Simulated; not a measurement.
The curium ion Cm2+, configuration [Rn] 5f8.

Method: Dirac Kohn-Sham, LDA (Slater exchange, Perdew-Wang correlation), spin-unpolarised, spherical densities, point nucleus; open shells are shared between the two j in proportion to 2j + 1; speed of light set to 205.554 atomic units (1.5 times the physical value, a model run); computed with a radial shooting solver on a logarithmic mesh with Libxc functionals.

Energy parts (hartree):
| part | energy |
|---|---|
| total | -29492.5006 |
| kinetic | 31962.9598 |
| electron-nucleus | -72216.8041 |
| Hartree | 11234.2930 |
| exchange-correlation | -472.9492 |

Orbitals (lengths in bohr, moments of r in powers of bohr; <r^-3> diverges for s and p1/2; r(max) is where P^2 peaks):
1s1/2: occ. 2; eigenvalue (hartree) -4286.291; <r^2> 0.0002888; <r^4> 2.212e-07; r(max) 0.009261
2s1/2: occ. 2; eigenvalue (hartree) -774.8192; <r^2> 0.004334; <r^4> 0.00003227; r(max) 0.05196
2p1/2: occ. 2; eigenvalue (hartree) -749.9611; <r^2> 0.003096; <r^4> 0.00001929; r(max) 0.03894
2p3/2: occ. 4; eigenvalue (hartree) -688.0510; <r^-3> 35790; <r^2> 0.003605; <r^4> 0.00002521; r(max) 0.04272
3s1/2: occ. 2; eigenvalue (hartree) -198.4905; <r^2> 0.02675; <r^4> 0.001069; r(max) 0.1426
3p1/2: occ. 2; eigenvalue (hartree) -186.5547; <r^2> 0.02418; <r^4> 0.0009141; r(max) 0.1328
3p3/2: occ. 4; eigenvalue (hartree) -172.2999; <r^-3> 8543; <r^2> 0.02675; <r^4> 0.001110; r(max) 0.1403
3d3/2: occ. 4; eigenvalue (hartree) -151.3901; <r^-3> 1549; <r^2> 0.02006; <r^4> 0.0006981; r(max) 0.1084
3d5/2: occ. 6; eigenvalue (hartree) -147.8909; <r^-3> 1369; <r^2> 0.02077; <r^4> 0.0007433; r(max) 0.1105
4s1/2: occ. 2; eigenvalue (hartree) -51.65521; <r^2> 0.1202; <r^4> 0.02053; r(max) 0.3121
4p1/2: occ. 2; eigenvalue (hartree) -46.11487; <r^2> 0.1198; <r^4> 0.02081; r(max) 0.3080
4p3/2: occ. 4; eigenvalue (hartree) -42.34382; <r^-3> 2276; <r^2> 0.1309; <r^4> 0.02479; r(max) 0.3223
4d3/2: occ. 4; eigenvalue (hartree) -32.62048; <r^-3> 385.6; <r^2> 0.1285; <r^4> 0.02522; r(max) 0.3091
4d5/2: occ. 6; eigenvalue (hartree) -31.77143; <r^-3> 336.6; <r^2> 0.1321; <r^4> 0.02662; r(max) 0.3135
4f5/2: occ. 6; eigenvalue (hartree) -18.54165; <r^-3> 87.32; <r^2> 0.1217; <r^4> 0.02583; r(max) 0.2634
4f7/2: occ. 8; eigenvalue (hartree) -18.29783; <r^-3> 84.58; <r^2> 0.1234; <r^4> 0.02652; r(max) 0.2653
5s1/2: occ. 2; eigenvalue (hartree) -11.73837; <r^2> 0.4979; <r^4> 0.3467; r(max) 0.6363
5p1/2: occ. 2; eigenvalue (hartree) -9.52373; <r^2> 0.5380; <r^4> 0.4121; r(max) 0.6528
5p3/2: occ. 4; eigenvalue (hartree) -8.58259; <r^-3> 566.8; <r^2> 0.5895; <r^4> 0.4952; r(max) 0.6820
5d3/2: occ. 4; eigenvalue (hartree) -4.95087; <r^-3> 80.79; <r^2> 0.7262; <r^4> 0.7940; r(max) 0.7274
5d5/2: occ. 6; eigenvalue (hartree) -4.77509; <r^-3> 69.97; <r^2> 0.7486; <r^4> 0.8446; r(max) 0.7376
5f5/2: occ. 3.42857; eigenvalue (hartree) -0.75311; <r^-3> 9.121; <r^2> 1.737; <r^4> 6.467; r(max) 0.8974
5f7/2: occ. 4.57143; eigenvalue (hartree) -0.72876; <r^-3> 8.705; <r^2> 1.789; <r^4> 6.916; r(max) 0.9054
6s1/2: occ. 2; eigenvalue (hartree) -2.02281; <r^2> 2.521; <r^4> 9.195; r(max) 1.362
6p1/2: occ. 2; eigenvalue (hartree) -1.40522; <r^2> 3.210; <r^4> 15.43; r(max) 1.491
6p3/2: occ. 4; eigenvalue (hartree) -1.26413; <r^-3> 83.13; <r^2> 3.616; <r^4> 19.62; r(max) 1.577

The highest occupied level is 5f7/2 at -19.830 eV. The density falls to 0.001 e/bohr^3 at r = 3.64 bohr.

Cost: the calculation behind this took 0.16 s of wall time on one thread (processor not recorded).
